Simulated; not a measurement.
The numbers below are computed, except where a source is named.
Problem. Spin polarisation of the 4f12 shell in Tm3+. Start: [Xe] 4f(up 6, down 6); electrons of 4f are moved from spin down to spin up, other shells keep equal spins. Level of theory: scalar-relativistic Kohn-Sham, SCAN, spin-polarised, spherical densities, finite nucleus; meta-GGA in the generalised Kohn-Sham scheme; Fermi nuclear charge, rms radius of each element as measured or else 0.836 A^(1/3) + 0.57 fm (a radial shooting solver on a logarithmic mesh with Libxc functionals). Estimate the energy gained and the exchange splitting at a moment of 2 Bohr magnetons.

Solution. At moment 2 the spin-polarisation energy is -1.063 eV and the 4f exchange splitting 2.143 eV, that is 1.071 eV per Bohr magneton; E = -I m^2/4 would give I = 1.063 eV.

Of two timed runs behind this, the shorter needed 0.3 s of wall time and the longer 0.31 s, on one thread (processor not recorded).
